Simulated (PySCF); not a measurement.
Isomers of C7H16Si2, mass 156.079 u with the commonest isotopes. Computed with PBE0/pcSseg-1 in PySCF (dipole) on a GFN2-xTB geometry, gas phase. One conformer each, none proved a minimum here; rigid rotors.

Question: Order these by out-of-plane moment Σ m c² = (Ia + Ib − Ic)/2, largest first.
A. `[CH3:1][CH2:2][CH2:3][C:4]1=[C:5]([CH2:6][SiH3:7])[CH2:8][SiH2:9]1` with C1–C2–C3–C4 65°, C2–C3–C4–C5 -130°, C4–C5–C6–Si7 -91°
B. `[CH:1]#[C:2][C@@:3]([CH3:4])([CH2:5][SiH3:6])[CH2:7][SiH2:8][CH3:9]` with C2–C3–C5–Si6 63°, C2–C3–C7–Si8 -179°, C3–C7–Si8–C9 -179°
C. `[CH2:1]=[CH:2][C@@H:3]1[CH2:4][C@@H:5]1[C@@H:6]([SiH3:7])[CH2:8][SiH3:9]` with C1–C2–C3–C4 -150°, C4–C5–C6–Si7 68°, C5–C6–C8–Si9 64°
D. `[CH2:1]=[CH:2][CH2:3][C:4]1([SiH2:5][CH2:6][SiH3:7])[CH2:8][CH2:9]1` with C1–C2–C3–C4 -122°, C2–C3–C4–Si5 65°, C3–C4–Si5–C6 -77°, C4–Si5–C6–Si7 -178°
E. `[CH2:1]1[CH2:2][CH2:3][CH:4]([SiH:5]2[CH2:6][SiH2:7][CH2:8]2)[CH2:9]1` with C3–C4–Si5–C6 64°, C9–C1–C2–C3 5°, C1–C2–C3–C4 21°, C2–C3–C4–Si5 -164°, C4–Si5–C6–Si7 108°

Answer: B (109.96 u·Å²), E (82.74 u·Å²), A (73.04 u·Å²), D (58.91 u·Å²), C (50.75 u·Å²).

Question: Order these by dipole moment, largest first.
A. `[CH2:1]=[CH:2][C@@H:3]1[CH2:4][C@@H:5]1[C@@H:6]([SiH3:7])[CH2:8][SiH3:9]` with C1–C2–C3–C4 -150°, C4–C5–C6–Si7 68°, C5–C6–C8–Si9 64°
B. `[CH2:1]=[CH:2][CH2:3][C:4]1([SiH2:5][CH2:6][SiH3:7])[CH2:8][CH2:9]1` with C1–C2–C3–C4 -122°, C2–C3–C4–Si5 65°, C3–C4–Si5–C6 -77°, C4–Si5–C6–Si7 -178°
C. `[CH2:1]1[CH2:2][CH2:3][CH:4]([SiH:5]2[CH2:6][SiH2:7][CH2:8]2)[CH2:9]1` with C3–C4–Si5–C6 64°, C9–C1–C2–C3 5°, C1–C2–C3–C4 21°, C2–C3–C4–Si5 -164°, C4–Si5–C6–Si7 108°

Answer: B (1.22 D), C (0.66 D), A (0.48 D).

Question: Order these by rotational constant C, smallest first.
A. `[CH2:1]1[CH2:2][CH2:3][CH:4]([SiH:5]2[CH2:6][SiH2:7][CH2:8]2)[CH2:9]1` with C3–C4–Si5–C6 64°, C9–C1–C2–C3 5°, C1–C2–C3–C4 21°, C2–C3–C4–Si5 -164°, C4–Si5–C6–Si7 108°
B. `[CH2:1]=[CH:2][C@@H:3]1[CH2:4][C@@H:5]1[C@@H:6]([SiH3:7])[CH2:8][SiH3:9]` with C1–C2–C3–C4 -150°, C4–C5–C6–Si7 68°, C5–C6–C8–Si9 64°
C. `[CH3:1][SiH:2]([CH3:3])[CH2:4][CH2:5][C:6]#[C:7][CH2:8][SiH3:9]` with C1–Si2–C4–C5 173°, Si2–C4–C5–C6 73°
D. `[CH3:1][CH2:2][CH2:3][C:4]1=[C:5]([CH2:6][SiH3:7])[CH2:8][SiH2:9]1` with C1–C2–C3–C4 65°, C2–C3–C4–C5 -130°, C4–C5–C6–Si7 -91°
E. `[CH2:1]=[CH:2][CH2:3][C:4]1([SiH2:5][CH2:6][SiH3:7])[CH2:8][CH2:9]1` with C1–C2–C3–C4 -122°, C2–C3–C4–Si5 65°, C3–C4–Si5–C6 -77°, C4–Si5–C6–Si7 -178°

Answer: C (439.1 MHz), E (535.7 MHz), D (565.2 MHz), B (581.7 MHz), A (612.3 MHz).

| SMILES | point group | Ia (u·Å²) | Ib (u·Å²) | Ic (u·Å²) | κ | μa (D) | μb (D) | μc (D) |
| --- | --- | --- | --- | --- | --- | --- | --- | --- |
| C=C[C@@H]1C[C@@H]1[C@@H]([SiH3])C[SiH3] | C1 | 390.91 | 579.44 | 868.85 | -0.18 | 0.16 | 0.39 | 0.24 |
| CCCC1=C(C[SiH3])C[SiH2]1 | C1 | 346.83 | 693.40 | 894.15 | -0.63 | 0.15 | 0.45 | 0.34 |
| C[SiH](C)CCC#CC[SiH3] | C1 | 299.71 | 953.28 | 1150.99 | -0.85 | 0.24 | 0.02 | 0.30 |
| C=CCC1([SiH2]C[SiH3])CC1 | C1 | 341.95 | 719.32 | 943.45 | -0.65 | 1.04 | 0.20 | 0.60 |
| C1CCC([SiH]2C[SiH2]C2)C1 | C1 | 208.93 | 781.89 | 825.35 | -0.96 | 0.65 | 0.04 | 0.11 |
| C#C[C@@](C)(C[SiH3])C[SiH2]C | C1 | 374.00 | 675.74 | 829.83 | -0.63 | 0.47 | 0.51 | 0.02 |

Timing: 6 timed runs behind this (PBE0/pcSseg-1 NMR shielding; inputs of 25 atoms) took 40 s to 3.2 min of wall time each (median 2 min), on one thread of various AMD EPYC, Arm Neoverse and Intel Xeon processors (where recorded). Some hosts were shared with other jobs.
